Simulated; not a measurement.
Input (CCSD(T)/aug-cc-pV(D+d)Z):
A basis named .json is the Basis Set Exchange file of that set.

Input:
```yaml
crystal:
  periodic: [false, false, false]
  atoms:
    - {symbol: C, position_ang: [-1.40200846, -0.06372100, -0.07884553]}
    - {symbol: C, position_ang: [-0.83433440, -1.40913212, -0.05532326]}
    - {symbol: C, position_ang: [0.49524471, -1.42546253, 0.01897867]}
    - {symbol: C, position_ang: [1.29915314, -0.11273744, 0.07200857]}
    - {symbol: S, position_ang: [0.10258685, 1.25806178, 0.01344965]}
    - {symbol: H, position_ang: [-1.94183446, 0.17935240, -0.99729568]}
    - {symbol: H, position_ang: [-2.04109697, 0.16848289, 0.77654600]}
    - {symbol: H, position_ang: [1.09880002, -2.33585798, 0.04717445]}
    - {symbol: H, position_ang: [1.89794005, -0.04271835, 0.98912731]}
    - {symbol: H, position_ang: [1.99647189, -0.03192885, -0.77165710]}
basis:
  gaussian:
    orbitals: aug-cc-pV_D+d_Z.json
total_charge: -1
magnetization: {spin_polarized: false}
correlation: {method: ccsd_t, electrons: outside_noble_gas}
output: {forces: true}
```

Output:

```
Functional definition: HF
integrals: 0.62 GiB planned
1686 factors; integrals over basis functions are off by at most 7.3e-4 eV
mean field: 0.92 GiB planned
mean field evaluation 1: about -15013.6963 eV, gradient 2.8e1 eV
mean field evaluation 2: about -15013.7052 eV, gradient 2.8e1 eV
mean field evaluation 4: about -15016.4991 eV, gradient 5.3e0 eV
mean field evaluation 8: about -15016.6219 eV, gradient 1.8e-1 eV
mean field evaluation 16: about -15016.5993 eV, gradient 1.2e0 eV
mean field -15016.62224267 eV, -551.8506887859 hartree, gradient 2.0e-6 eV, S^2 0.000000; 0 other end points of the search recorded, 0 dependent functions left out
9 core orbitals not correlated
reference -15016.62224267 eV, -551.8506887859 hartree; 14, 14 occupied and 146, 146 virtual orbitals, 1686 factors
densities: 3.52 GiB planned
second order -19.71303592 eV of doubles, -0.00000000 eV of singles
coupled cluster: 1.82 GiB planned
cycle   1  -20.13993285 eV  change   -4.3e-1 eV  update   1.3e-1
cycle   2  -20.72584825 eV  change   -5.9e-1 eV  update   4.0e-2
cycle   3  -20.88503054 eV  change   -1.6e-1 eV  update   2.7e-2
cycle   4  -20.88893032 eV  change   -3.9e-3 eV  update   1.0e-2
cycle   5  -20.88343681 eV  change    5.5e-3 eV  update   6.9e-3
cycle   6  -20.88459542 eV  change   -1.2e-3 eV  update   3.0e-3
cycle   7  -20.88452603 eV  change    6.9e-5 eV  update   1.3e-3
cycle   8  -20.88415057 eV  change    3.8e-4 eV  update   5.4e-4
cycle   9  -20.88421769 eV  change   -6.7e-5 eV  update   2.1e-4
cycle  10  -20.88434215 eV  change   -1.2e-4 eV  update   9.2e-5
cycle  11  -20.88423889 eV  change    1.0e-4 eV  update   4.5e-5
cycle  12  -20.88424776 eV  change   -8.9e-6 eV  update   1.8e-5
cycle  13  -20.88425339 eV  change   -5.6e-6 eV  update   8.5e-6
cycle  14  -20.88425646 eV  change   -3.1e-6 eV  update   3.6e-6
perturbative correction -1.00647070 eV, -0.0369871160 hartree
the calculation of the forces begins
Total energy: -15038.51296983 eV, -552.6551581709 hartree
Atom 0 at    -1.402008    -0.063721    -0.078846 Å, force    -0.010683     0.653658     0.003408 eV/Å
Atom 1 at    -0.834334    -1.409132    -0.055323 Å, force    -1.343532    -0.758245    -0.079829 eV/Å
Atom 2 at     0.495245    -1.425463     0.018979 Å, force     1.298791    -0.070456     0.072247 eV/Å
Atom 3 at     1.299153    -0.112737     0.072009 Å, force     0.001369     0.146599     0.000975 eV/Å
Atom 4 at     0.102587     1.258062     0.013450 Å, force    -0.184295     0.213469    -0.009005 eV/Å
Atom 5 at    -1.941834     0.179352    -0.997296 Å, force    -0.206850     0.095292    -0.418608 eV/Å
Atom 6 at    -2.041097     0.168483     0.776546 Å, force    -0.252326     0.090312     0.394050 eV/Å
Atom 7 at     1.098800    -2.335858     0.047174 Å, force     0.246930    -0.394499     0.011401 eV/Å
Atom 8 at     1.897940    -0.042718     0.989127 Å, force     0.203858     0.009587     0.395810 eV/Å
Atom 9 at     1.996472    -0.031929    -0.771657 Å, force     0.246737     0.014283    -0.370449 eV/Å
Dipole moment:     0.429737     0.505450     0.027145 e Å
```
